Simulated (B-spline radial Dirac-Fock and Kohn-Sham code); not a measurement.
**EELS cross sections of the Db O3 (5p3/2) edge**

System: the Db atom, [Rn] 5f14 6d3 7s2 (predicted ground configuration). Method: the first Born approximation with generalised oscillator strengths from a Dirac-Hartree-Slater potential (longitudinal and transverse terms; continuum final states only, so no white lines or fine structure). Computed with an atomic code on a B-spline grid. The edge is taken at 334.6 eV (orbital energy of the model).

Generalised oscillator strength df/dE of the whole subshell in 10⁻³ per eV, against momentum transfer:

```csv
q (1/a₀),6 eV above,15 eV above,125 eV above,200 eV above
0.0400,2.30,2.26,1.64,1.40
0.0695,2.30,2.27,1.64,1.40
0.121,2.31,2.27,1.64,1.40
0.210,2.32,2.29,1.64,1.40
0.365,2.37,2.33,1.65,1.40
0.634,2.50,2.47,1.68,1.41
1.10,2.91,2.90,1.84,1.45
1.91,3.88,4.08,2.81,1.71
3.33,4.05,4.92,6.36,3.35
5.78,0.930,1.51,5.42,4.57
10.0,0.0672,0.111,0.570,0.692
17.5,0.00178,0.00224,0.00548,0.00736
30.3,5.48e-05,0.000119,0.000298,0.000366
```

As q goes to zero the values tend to the optical oscillator strength. At 200 eV above the edge the largest value on this grid is at q = 5.78 per a₀; a free electron at rest would take up the loss of 535 eV at q = 6.27 per a₀, where the Bethe ridge forms once the loss is well above the edge energy.
